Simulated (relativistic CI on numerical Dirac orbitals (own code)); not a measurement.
# What each ingredient does to the levels of Ts⁵⁷⁺

Base calculation: Dirac-Coulomb-Breit CI, separate exchange-only KLI orbitals for each configuration, a model potential for QED, unscaled Slater integrals.

Configurations in the expansion (outside the closed core [Ar] 3d10 4s2): 4p⁶4d¹⁰4f¹⁴, 4p⁶4d¹⁰4f¹³5s, 4p⁶4d¹⁰4f¹²5s², 4p⁶4d¹⁰4f¹³5p, 4p⁶4d¹⁰4f¹²5s5p, 4p⁶4d⁹4f¹⁴5s, 4p⁶4d⁹4f¹³5s², 4p⁶4d¹⁰4f¹³5d, 4p⁶4d¹⁰4f¹²5s5d, 4p⁶4d¹⁰4f¹²5p², 4p⁶4d⁹4f¹³5s5p, 4p⁶4d⁹4f¹⁴5p, 4p⁶4d¹⁰4f¹³5f, 4p⁶4d¹⁰4f¹²5p5d, 4p⁶4d⁸4f¹⁴5s², 4p⁶4d¹⁰4f¹³6s, 4p⁶4d¹⁰4f¹³5g, 4p⁶4d⁹4f¹³5s5d, 4p⁶4d⁹4f¹³5p², 4p⁵4d¹⁰4f¹³5s², 4p⁶4d¹⁰4f¹²5d², 4p⁶4d⁹4f¹⁴5d, 4p⁶4d¹⁰4f¹³6p, 4p⁶4d⁸4f¹⁴5s5p, 4p⁵4d¹⁰4f¹⁴5s, 4p⁶4d⁹4f¹³5p5d, 4p⁶4d¹⁰4f¹³6d, 4p⁵4d¹⁰4f¹³5s5p, 4p⁶4d⁹4f¹⁴5f, 4p⁶4d⁸4f¹⁴5s5d, 4p⁶4d⁸4f¹⁴5p², 4p⁶4d¹⁰4f¹³6f, 4p⁵4d⁹4f¹⁴5s², 4p⁶4d⁹4f¹³5d², 4p⁶4d⁹4f¹⁴6s, 4p⁶4d¹⁰4f¹³7s. Levels of other configurations are missing.

The lowest level and the first level of each name with at least 55 % of one term (blank where a level has no safe partner in the second run):

```tsv
Level	Base (eV)	Shift (eV)
4p⁶4d¹⁰4f¹⁴ ¹S0	0.00	0.00
4p⁶4d¹⁰4f¹³5s ³F°4	447.14	+0.45
4p⁶4d¹⁰4f¹³5s ³F°2	495.61	+0.52
4p⁶4d¹⁰4f¹³5p ³D3	572.09	
4p⁶4d¹⁰4f¹³5p ³G3	620.65	
4p⁶4d¹⁰4f¹²5s² ³H6	907.71	+1.39
4p⁶4d¹⁰4f¹²5s² ³F4	909.89	+1.62
4p⁶4d¹⁰4f¹²5s² ³H5	955.11	+1.38
4p⁶4d¹⁰4f¹³5p ³G5	956.94	
4p⁶4d¹⁰4f¹²5s² ³F3	958.89	+1.59
4p⁶4d¹⁰4f¹³5p ³F4	961.92	
4p⁶4d¹⁰4f¹²5s² ³P2	966.74	+1.81
4p⁶4d¹⁰4f¹²5s² ¹I6	968.08	+1.47
4p⁶4d¹⁰4f¹²5s² ³P1	972.09	+1.95
4p⁶4d¹⁰4f¹³5p ³D1	1002.78	
4p⁶4d¹⁰4f¹²5s² ³H4	1005.13	+1.47
4p⁶4d⁹4f¹⁴5s ³D3	1023.78	
4p⁶4d⁹4f¹⁴5s ¹D2	1026.78	
4p⁶4d¹⁰4f¹²5s5p ³P°0	1044.94
```

At this charge energies of transitions that change n are usually good to better than 1 %, and those within a shell (Δn = 0) to a few per cent.

(1) One thing was changed in a second run, which moved the levels as shown. Which?
A. QED terms removed
B. Breit term removed
C. only the first 3 configurations

## Answers

(1) C. Only the first 3 configurations. With fewer configurations the levels that remain lose their mixing partners.

LS names give the leading component of a level, which can be under half, so a name can repeat, a term be missing and a line seem to break the LS rules.

Time and hardware: of two timed runs behind this, the shorter took 0.16 s of wall time and the longer 12 s, on one thread (processor not recorded).
